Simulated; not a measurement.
Reactions of B$_{2}$ClH$_{3}$S, SMILES `SBBCl`.

Gas-phase electronic energies from the program, PBE0-D4/def2-TZVP geometries. CCSD(T)/CBS is the MP2 limit (def2-TZVPP, def2-QZVPP) plus CCSD(T) − MP2 in def2-TZVPP, frozen cores. This one scheme is used for every species. DFT in def2-TZVPP. B3LYP here is the variant with VWN-RPA as its local correlation; programs differ in this. One conformer a species, not always the lowest. Close contacts that the SMILES don't draw, and that count in the energies: Cl···Al 2.55 Å in `[CH3][Al]([CH3])[O]BCl`.

| reaction | B3LYP-D4 (kJ/mol) | CCSD(T)/CBS(def2) (kJ/mol) |
| --- | --- | --- |
| `SBBCl` + NH₃ → `NBS` + `BCl` | -123 | -121 |
| `SBBCl` + `CS[SiH2]S` → `CS[SiH2]BCl` + `SBS` | -1 | -2 |
| `SBBCl` + CH₃SH → `CSBCl` + `BS` | -102 | -103 |
| `SBBCl` + `[CH3][Al]([CH3])[OH]` → `[CH3][Al]([CH3])[O]BCl` + `BS` | -175 | -178 |
| `SBBCl` + H₂O → `OBBS` + HCl | -40 | -34 |
| `SBBCl` + H–F → `FBBCl` + H₂S | -34 | -26 |
| `SBBCl` + `N[SiH3]` → `[SiH3]NBS` + `BCl` | -123 | -124 |
| `SBBCl` + `C[SiH3]` → `C[SiH2]BS` + `BCl` | 4 | 0 |
| `SBBCl` + CH₃NH₂ → `CNBCl` + `BS` | -163 | -161 |
| `SBBCl` + CH₃SH → `CSBS` + `BCl` | -90 | -91 |

Largest T1 diagnostic: 0.016, for `OBBS`.

Wall times of runs on species here: PBE0-D4/def2-TZVP vibrational analysis (23 runs), 0.8 s to 4.7 min each. They ran on 2 to 4 threads of various AMD EPYC, Arm Neoverse and Intel Xeon processors (where recorded). Some shared hosts; development build.
